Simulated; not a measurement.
Values are calculated unless marked as measured or tabulated.
How relativity changes the ionisation of neutral astatine ([Hg] 6p5) to At+ ([Hg] 6p4). Spin-unpolarised spherical Kohn-Sham, PBE, point nucleus unless stated (finite: rms radius 5.5391 fm), a radial shooting solver on a logarithmic mesh with Libxc functionals. A level marked "c x" has the speed of light scaled by that factor and shares open shells by 2j + 1; other Dirac levels either fill j = l - 1/2 first or share by 2j + 1.

level,E(At) (hartree),E(At+) (hartree),IE (eV),HOMO,<r> HOMO (bohr)
non-rel.,-21270.6577,-21270.2698,10.553,6p,2.688
scalar-rel.,-22867.9262,-22867.5409,10.485,6p,2.635
"scalar-rel., finite nucleus",-22859.9371,-22859.5518,10.487,6p,2.635
"Dirac, 2j+1 shares",-22927.6383,-22927.2452,10.698,6p3/2,2.758
"Dirac, low j first",-22927.6745,-22927.3269,9.457,6p3/2,2.770
"Dirac, 2j+1 shares, finite nucleus",-22919.5315,-22919.1382,10.700,6p3/2,2.758
"Dirac, c x 0.75",-25046.1289,-25045.7084,11.445,6p3/2,2.872
"Dirac, c x 2",-21622.0067,-21621.6187,10.556,6p3/2,2.701
"Dirac, c x 10",-21284.1048,-21283.7170,10.553,6p3/2,2.689

NIST Atomic Spectra Database: 9.318 eV (measured). The relativistic part of the total energy of At is -1649 hartree (Dirac, 2j+1 shares, finite nucleus), 7.8 % of the non-relativistic value. Spin polarisation and multiplet splitting of open shells are left out at every level.

Beside tabulated values, note that relativity, absent from the non-relativistic runs, is large for the heavy elements, and spin-unpolarised runs miss the spin-polarisation part of the exchange energy of open shells, and scalar-relativistic runs lack spin-orbit coupling.

Run times: 18 timed runs behind this needed 0.12 to 0.2 s of wall time each (median 0.17 s), on one thread (processor not recorded).
